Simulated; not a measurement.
The numbers below are computed, except where a source is named.
Problem. Cm60+, configuration [Kr]. Code: a radial shooting solver on a logarithmic mesh with Libxc functionals. Model: Dirac Kohn-Sham, exchange-only PBE, spin-unpolarised, spherical densities, finite nucleus; Fermi nuclear charge, rms radius 5.8153 fm. Some entries of the table are withheld. Estimate them.

orbital,occ.,eigenvalue (eV),<1/r> (bohr^-1)
1s1/2,2,-131898.5,132.4
2s1/2,2,-27893.35,33.85
2p1/2,2,(1),33.85
2p3/2,4,(2),23.97
3s1/2,2,-9613.268,12.45
3p1/2,2,-9256.111,(3)
3p3/2,4,-8111.228,(4)
3d3/2,4,-7563.258,9.628
3d5/2,6,-7333.525,9.126
4s1/2,2,-4593.839,5.932
4p1/2,2,-4433.731,(5)
4p3/2,4,-4044.468,(6)

Solution. 
(1) 2p1/2 eigenvalue (eV): -27096.29
(2) 2p3/2 eigenvalue (eV): -22348.29
(3) 3p1/2 <1/r> (bohr^-1): 12.37
(4) 3p3/2 <1/r> (bohr^-1): 9.752
(5) 4p1/2 <1/r> (bohr^-1): 5.856
(6) 4p3/2 <1/r> (bohr^-1): 4.944

Timing: the calculation behind this took 0.07 s (wall time) on one thread (processor not recorded).
